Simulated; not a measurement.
Reactions of CH4BrFGe (`[CH3][GeH]([F])[Br]`).

Calculated with an electronic-structure code (gas phase, PBE0-D4/def2-TZVP geometries, no zero-point term in ΔE). CBS: MP2 limit from def2 TZ/QZ plus the TZ coupled-cluster correction, frozen cores. This one scheme is used for every species, atoms too. DFT in def2-TZVPP. Open shells (•) are unrestricted, without spin–orbit coupling. Spin–orbit coupling would lower the free atoms: a little for C, F; clearly for Br, Ge. Bonds to Br, Ga, Ge are less sure, by a few kJ/mol each and by 10 to 20 or more in all where they break to atoms, as the def2 sets lack core-valence functions. Scalar relativity is left out up to krypton. One conformer a species, not always the lowest.

| reaction | CCSD(T)/CBS(def2) (eV) |
| --- | --- |
| `[CH3][GeH]([F])[Br]` + `BC(O)[SiH3]` → `[BH2][GeH]([CH3])[F]` + `OC([SiH3])Br` | 1.61 |
| `[CH3][GeH]([F])[Br]` + H₂ → `[F][GeH2][Br]` + CH₄ | -0.17 |
| `[CH3][GeH]([F])[Br]` + H₂O → `[CH3][GeH]([OH])[F]` + HBr | 0.46 |
| `[CH3][GeH]([F])[Br]` → `F[CH2][GeH2][Br]` | 1.93 |
| `[CH3][GeH]([F])[Br]` → `CBr` + `[F][GeH]` | 2.74 |
| `[CH3][GeH]([F])[Br]` + `CN([SiH3])[SiH2]Cl` → `[CH3][GeH2][Br]` + `CN([SiH2]F)[SiH2]Cl` | ? |
| `[CH3][GeH]([F])[Br]` + `O=C=[N][AlH][F]` → `[CH3][GeH]([F])[N]=C=O` + `[F][AlH][Br]` | 0.13 |
| `[CH3][GeH]([F])[Br]` → Br• + C• + F• + Ge• + 4 H• | 28.00 |
| `[CH3][GeH]([F])[Br]` → `F[CH]([GeH3])Br` | ? |
| `[CH3][GeH]([F])[Br]` + `CC[O][GaH2]` → `CC[O][GeH]([CH3])[F]` + `[GaH2][Br]` | ? |

Question: Fill in the missing values. (Best estimate.)

Answer: the program gave: `[CH3][GeH]([F])[Br]` + `CN([SiH3])[SiH2]Cl` → `[CH3][GeH2][Br]` + `CN([SiH2]F)[SiH2]Cl`: -0.89 eV; `[CH3][GeH]([F])[Br]` → `F[CH]([GeH3])Br`: +3.32 eV; `[CH3][GeH]([F])[Br]` + `CC[O][GaH2]` → `CC[O][GeH]([CH3])[F]` + `[GaH2][Br]`: -0.40 eV.

Largest T1 diagnostic: 0.016, for `O=C=[N][AlH][F]`.

Wall times of runs on species here (2 to 15 atoms): PBE0-D4/def2-TZVPP single point (23 runs), 0.05 to 7 s each on 2 to 4 threads, plus one NVIDIA H100 GPU for 2 of the runs; PBE0-D4/def2-TZVP vibrational analysis (19 runs), 0.15 s to 3.5 min each on 2 to 4 threads. They ran on various AMD EPYC and Arm Neoverse processors (where recorded). Some hosts and some GPUs were shared, so the times are rough. The program was a development build.
